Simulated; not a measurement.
Neutral hassium inside a hard spherical wall (all orbitals vanish at R), configuration held at [Rn] 5f14 6d6 7s2 and not refilled when levels cross. Method: scalar-relativistic Kohn-Sham, r2SCAN, spin-unpolarised, spherical densities, finite nucleus; meta-GGA in the generalised Kohn-Sham scheme; Fermi nuclear charge, rms radius 5.97 fm (estimated from 0.836 A^(1/3) + 0.57 fm); computed with a radial shooting solver on a logarithmic mesh with Libxc functionals. Eigenvalues in eV, with the zero of energy where the potential of the charges vanishes at infinity; a dash marks a level that is unbound or too diffuse for the functional's potential to be trusted. A positive occupied level is held by the wall or, in an anion where self-interaction has pushed it up, behind a barrier. The pressure on the wall is -dE/dV.

R (bohr)  E (hartree)  kinetic (hartree)    e(6p)    e(5f)   e(7s)   e(6d)  e(7p, empty)  e(7d, empty)  pressure (GPa)
free      -42530.5141          54628.409  -48.392  -43.776  -7.939  -5.269             -             -               0
20        -42530.5141          54628.409  -48.392  -43.776  -7.939  -5.269        -0.756             -        < 0.0001
10        -42530.5140          54628.411  -48.382  -43.766  -7.932  -5.260        -0.614         3.595         0.00343
7         -42530.5070          54628.478  -48.078  -43.451  -7.692  -4.994         0.313         7.982           0.485
6         -42530.4844          54628.653  -47.467  -42.812  -7.171  -4.460         1.601        11.777            2.75
5         -42530.3890          54629.265  -45.803  -41.035  -5.566  -2.968         4.877        19.308            17.0
3         -42527.6662          54641.799  -30.330  -23.320  19.791  14.407        46.600        85.562            1320
2.5       -42523.1138          54661.234  -16.690   -7.890  51.742  32.778        92.739        146.56            5640
2         -42507.8363          54722.707   16.853   25.232  137.68  79.255        205.19        283.26           32200
1.5       -42441.4909          54965.730   132.67   112.25  414.50  232.91        537.02        657.53          282000

Timing: 10 timed runs behind this took 0.17 to 0.19 s of wall time each (median 0.18 s), on one thread (processor not recorded).
